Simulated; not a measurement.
Effect of the nuclear size on the bohrium ion Bh+, [Rn] 5f14 6d4 7s2. Method: Dirac Kohn-Sham, exchange-only LDA, spin-unpolarised, spherical densities, finite nucleus; open shells are shared between the two j in proportion to 2j + 1; Fermi nuclear charge, rms radius 5.97 fm; computed with a radial shooting solver on a logarithmic mesh with Libxc functionals. The rms radius is varied about that value; shifts are against it.

rms radius (fm)  total energy shift (eV)  density at nucleus (e/bohr^3)  1s1/2 shift (meV)  2s1/2 shift (meV)  6s1/2 shift (meV)  6p1/2 shift (meV)  7s1/2 shift (meV)  6d5/2 shift (meV)  7p1/2 (empty) shift (meV)
5.364                               -309                       2.44e+07            -113000             -22600              -94.8              -6.65              -9.80               4.69                      0.943
5.7224                              -128                      2.314e+07             -46700              -9360              -39.3              -2.76              -4.06               1.94                      0.390
5.9733                                 0                      2.234e+07              0.000              0.000              0.000              0.000              0.000              0.000                      0.000
6.5348                               290                      2.075e+07             106000              21200               88.8               6.31               9.18              -4.41                     -0.879
7.2815                               682                      1.898e+07             249000              49800                209               14.9               21.6              -10.4                      -2.06

Slopes of the eigenvalues against <r^2> in GHz/fm^2, as finite differences over the two radii next to the reference (eigenvalue slopes, not the field-shift constants of lines): 1s1/2 3710000, 2s1/2 742000, 6s1/2 3110, 6p1/2 220, 7s1/2 322, 6d5/2 -154, 7p1/2 (empty) -30.8.

Time and hardware: 5 timed runs behind this needed 0.28 to 0.29 s of wall time each (median 0.28 s), on one thread (processor not recorded).
